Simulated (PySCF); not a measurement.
Job file and geometry (Å, from GFN2-xTB) of an NMR shielding run on `O=CC(F)(C=O)[CH2][GeH3]`, C4H7FGeO2, GIAO PBE0/pcSseg-1 NMR shielding, non-relativistic, gas phase (PySCF); density fitting, a coarse starting grid and PySCF grid level 2 are the driver's defaults:

```
$ OMP_NUM_THREADS=1 python probes_run.py task.json out

{"job": {"kind": "nmr", "xc": "PBE0", "basis": "pcSseg-1"}, "charge": 0, "multiplicity": 1}
O     -0.542673     1.801738    -0.557707
C     -1.272549     1.090878     0.072510
C     -0.931728    -0.341897     0.381888
F     -1.798082    -0.796163     1.360135
C     -1.165853    -1.135407    -0.902534
O     -2.061247    -1.895992    -1.081901
C      0.514794    -0.493824     0.820807
Ge     1.821213     0.589951    -0.216134
H     -2.250014     1.418543     0.458136
H     -0.381693    -0.918414    -1.652063
H      0.793010    -1.548170     0.768324
H      0.574542    -0.204724     1.872392
H      1.910644     2.005765     0.230514
H      3.142945    -0.050849     0.114796
H      1.642277     0.486554    -1.691076
```

Question: What does the program print?

Answer: 
```
coarse grid: 61104 points
cycle   1  E = -2482.6409863628  dE =  6.193e-01  |g| = 1.402e+00  |ddm| = 3.572e+00
cycle   2  E = -2481.6747021809  dE =  9.663e-01  |g| = 2.645e+00  |ddm| = 2.865e+00
cycle   3  E = -2482.8959238499  dE = -1.221e+00  |g| = 3.992e-01  |ddm| = 2.327e+00
cycle   4  E = -2482.9194446448  dE = -2.352e-02  |g| = 1.213e-01  |ddm| = 3.172e-01
cycle   5  E = -2482.9213700881  dE = -1.925e-03  |g| = 2.497e-02  |ddm| = 9.388e-02
cycle   6  E = -2482.9214664010  dE = -9.631e-05  |g| = 1.180e-02  |ddm| = 2.270e-02
cycle   7  E = -2482.9214878258  dE = -2.142e-05  |g| = 3.684e-03  |ddm| = 9.303e-03
cycle   8  E = -2482.9214903175  dE = -2.492e-06  |g| = 1.087e-03  |ddm| = 3.425e-03
final grid: 129496 points
cycle   9  E = -2482.9214797956  dE =  4.350e-07  |g| = 2.060e-03  |ddm| = 2.950e-03
cycle  10  E = -2482.9214775015  dE =  2.294e-06  |g| = 4.141e-03  |ddm| = 4.021e-03
cycle  11  E = -2482.9214805127  dE = -3.011e-06  |g| = 2.825e-04  |ddm| = 2.786e-03
cycle  12  E = -2482.9214805241  dE = -1.137e-08  |g| = 2.626e-05  |ddm| = 1.834e-04
cycle  13  E = -2482.9214805242  dE = -1.005e-10  |g| = 1.426e-05  |ddm| = 3.240e-05
converged SCF energy = -2482.9214805242

GIAO shielding tensors (ppm)
atom      isotropic    diamagn.    paramagn.     s11        s22        s33       span
  0 O     -360.128     402.628    -762.756  -1004.107   -428.748    352.471   1356.577
  1 C      -22.846     250.156    -273.002   -101.483    -46.514     79.458    180.941
  2 C       76.277     251.256    -174.979     48.142     76.651    104.038     55.897
  3 F      360.309     473.054    -112.746    318.108    365.729    397.088     78.981
  4 C       -7.916     251.494    -259.410   -101.245     -3.183     80.680    181.926
  5 O     -358.645     392.841    -751.486  -1010.622   -448.425    383.112   1393.733
  6 C      167.443     250.462     -83.019    136.782    174.985    190.562     53.779
  7 Ge    1563.284    2754.583   -1191.299   1496.012   1542.411   1651.429    155.417
  8 H       21.768      28.277      -6.508     19.367     21.280     24.658      5.291
  9 H       22.064      29.503      -7.439     18.801     21.054     26.335      7.534
 10 H       30.076      30.852      -0.776     24.505     29.406     36.317     11.812
 11 H       29.950      30.543      -0.593     24.204     29.614     36.033     11.829
 12 H       27.635      29.070      -1.436     21.152     22.870     38.882     17.730
 13 H       28.050      28.513      -0.463     21.070     22.916     40.164     19.093
 14 H       27.513      29.071      -1.559     21.378     22.645     38.515     17.137
```

Relativistic effects, spin–orbit coupling among them, are left out; they matter for Ge and for the light atoms bonded to it.

Size and cost of the density-fitted run: 195 basis functions, 75 s wall time on 1 thread of an Arm Neoverse N1, shared host; peak memory 1 GiB.
